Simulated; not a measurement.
Born–Oppenheimer molecular dynamics of C$_{2}$H$_{3}$OSi (7 atoms, charge -1, multiplicity 1). It starts at the highest image of a converged band. Of that band: Neighbouring images differ by up to 1.5 eV, so the band resolves the path poorly. A vibrational analysis at the climbing image gives one clearly imaginary mode, 1641i cm⁻¹: a first-order saddle point.

These are results of an electronic-structure code, RKS PBE/def2-SVP, not measurements.

| Quantity | Value |
| --- | --- |
| ensemble | NVE (velocity Verlet) |
| time step | 0.5 fs |
| steps asked | 200 |
| starting velocities drawn for | 300 K |
| seed | 11342 |

First frame:

```xyz
7
Properties=species:S:1:pos:R:3
O -1.482 0.399 -1.246
C -0.910 0.689 -0.021
C 0.339 0.133 0.343
Si 1.021 -1.407 -0.395
H -2.049 1.060 -0.473
H 0.782 0.578 1.258
H 2.299 -1.451 0.534
```

(1) What does the run give?

(2) What happens to the structure?

(3) How do temperature and energy run in time?

Results:

(1) The run went to its last step.

```json
{
  "steps done": "200",
  "time covered": "100 fs",
  "mean temperature over the second half": "2566 K",
  "spread of the potential energy over the second half": "90.1 meV per atom",
  "mean potential energy of the second half above the start": "-209.5 meV per atom"
}
```

The conserved energy stayed within 1.4 meV per atom of its start (net change -0.61 meV per atom), so the integration is sound. The system heated up, since it started high on the potential surface and ran downhill. A run of 0.1 ps of so small a system gives no equilibrium averages. The orbitals stay closed-shell, which can raise the energy where a bond breaks towards radicals; this wasn't checked here. Limits of this set-up: an anion without diffuse functions, the dipole of an ion depends on the origin.

(2) The step under study would form O1–H5 and break C2–H5. These pairs go: O1–H5 1.16 → 2.32 Å, C2–H5 1.28 → 1.31 Å. In the last frame they stand as before the step (other bonds may differ from the relaxed reactants and products). These pairs come and go: their bonding changes 7 times, last at 81 of 100 fs, so the outcome isn't settled. It ends as one piece, C2H3OSi (total charge -1). Pairs count as bonded within 1.25 times the sum of covalent radii (0.12 Å more for H–H). This is one draw of velocities; another would differ in detail.

(3) 
```tsv
time (fs)	T (K)	potential energy less start (eV)	conserved less start (meV/atom)
0.0	300	0.000	0.00
8.0	1383	-0.697	0.39
16.0	2301	-1.292	0.12
24.0	650	-0.227	-0.02
32.0	3931	-2.350	-0.52
40.0	1805	-0.975	-0.27
48.0	3052	-1.781	-0.43
56.0	2461	-1.397	-0.08
64.0	1526	-0.791	0.21
72.0	4153	-2.498	-1.03
80.0	768	-0.300	0.31
88.0	3815	-2.276	-0.66
96.0	2444	-1.387	-0.25
```

Time of the run: 4.8 min on 1 thread of Arm Neoverse V2, on a shared host, peak memory 0.14 GiB.
